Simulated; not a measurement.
La4+, 53 electrons, occupied as [Kr] 4d10 5s2 5p5. All-electron calculation, Dirac Kohn-Sham, RPBE, spin-unpolarised, spherical densities, point nucleus; open shells fill j = l - 1/2 first. Program: a radial shooting solver on a logarithmic mesh with Libxc functionals.

Normalised radial functions P(r) = r R(r) (large component), r in bohr:

r           4p3/2   4f7/2
0.002314   0.0056  0.0000
0.002673   0.0074  0.0000
0.003062   0.0095  0.0000
0.003508   0.0122  0.0000
0.004052   0.0159  0.0000
0.004642   0.0205  0.0000
0.005318   0.0262  0.0000
0.006142   0.0339  0.0000
0.007037   0.0431  0.0000
0.008062   0.0546  0.0000
0.00931    0.0697  0.0000
0.01067    0.0875  0.0000
0.01222    0.1091  0.0000
0.01411    0.1367  0.0000
0.01617    0.1679  0.0001
0.01853    0.2044  0.0001
0.02139    0.2487  0.0002
0.02451    0.2955  0.0003
0.02808    0.3458  0.0006
0.03243    0.4008  0.0009
0.03716    0.4508  0.0015
0.04257    0.4940  0.0024
0.04916    0.5255  0.0040
0.05632    0.5338  0.0063
0.06453    0.5125  0.0098
0.07452    0.4489  0.0154
0.08538    0.3435  0.0234
0.09782    0.1922  0.0350
0.113     -0.0124  0.0527
0.1294    -0.2329  0.0761
0.1483    -0.4553  0.1079
0.1713    -0.6561  0.1528
0.1962    -0.7730  0.2074
0.2248    -0.7828  0.2750
0.2596    -0.6500  0.3608
0.2974    -0.3867  0.4536
0.3407    -0.0148  0.5544
0.3935     0.4394  0.6641
0.4508     0.8526  0.7636
0.5165     1.1782  0.8506
0.5965     1.3668  0.9190
0.6834     1.3761  0.9537
0.783      1.2401  0.9557
0.9043     0.9923  0.9227
1.036      0.7240  0.8625
1.187      0.4763  0.7810
1.371      0.2718  0.6788
1.57       0.1418  0.5727
1.799      0.0649  0.4624
2.078      0.0242  0.3482
2.381      0.0080  0.2504
2.727      0.0022  0.1691
3.15       0.0004  0.1036
3.609      0.0001  0.0593
4.135      0.0000  0.0302
4.775      0.0000  0.0128
5.471      0.0000  0.0049

4p3/2: eigenvalue -232.28 eV, 2 radial nodes at r = 0.112, 0.342 bohr, <r> = 0.701 bohr, 90 % of the charge inside 1.02 bohr. 4f7/2 (empty): eigenvalue -40.755 eV, 0 radial nodes, <r> = 1.07 bohr, 90 % of the charge inside 1.80 bohr.

Time and hardware: the calculation behind this took 0.14 s (wall time) on one thread of Arm Neoverse V2. The host was shared, so the time is rough.
